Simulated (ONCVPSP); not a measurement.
## u(r) = r·R(r): atom against pseudo-atom (Ac (Z = 89))

Columns: radius, all-electron u(r) and pseudo u(r) of the 6p shell (level -20.12 eV) of actinium in the configuration [Xe] 4f14 5d10 6s2 6p6 6d1 7s2; PBE, scalar-relativistic, ONCV scheme, ONCVPSP 4.0.1.

```csv
r (bohr),all-electron,pseudo
0.217,0.1756,0.0221
0.435,-0.0779,0.0899
0.652,-0.4436,0.2024
0.870,-0.1663,0.3517
1.088,0.2772,0.5161
1.305,0.6123,0.6645
1.522,0.7911,0.7689
1.740,0.8436,0.8124
1.957,0.8131,0.7948
2.175,0.7370,0.7305
2.392,0.6421,0.6409
2.610,0.5441,0.5440
2.827,0.4526,0.4526
3.045,0.3710,0.3710
3.262,0.3014,0.3013
3.480,0.2427,0.2427
3.697,0.1945,0.1945
3.915,0.1550,0.1550
4.132,0.1231,0.1231
4.350,0.0974,0.0974
4.567,0.0769,0.0769
4.785,0.0604,0.0604
5.002,0.0474,0.0474
5.220,0.0371,0.0371
5.437,0.0290,0.0290
5.655,0.0226,0.0226
```

Q: How many radial nodes do the two functions have?

A: The all-electron 6p function has n − l − 1 = 4 (the table is too coarse to show those close to the nucleus); the pseudo-wave has 0, since the states of the same l below it are removed with the core.

Q: At about which radius was the pseudo-wave matched?

A: 3.10 bohr. The columns agree to 0.0005 from 2.61 bohr on; several derivatives are matched, so the curves merge somewhat inside the radius.

Q: Where does each function peak?

A: Outermost all-electron maximum near 1.74 bohr, pseudo maximum near 1.74 bohr (to the table’s step).

Q: Is the pseudo-wave norm-conserving?

A: Yes: the ONCV scheme keeps the norm inside the radius equal to the all-electron one, which fixes the energy derivative of the logarithmic derivative at the level.

The ONCVPSP run behind this took 7.2 s of wall time on one thread (processor not recorded).
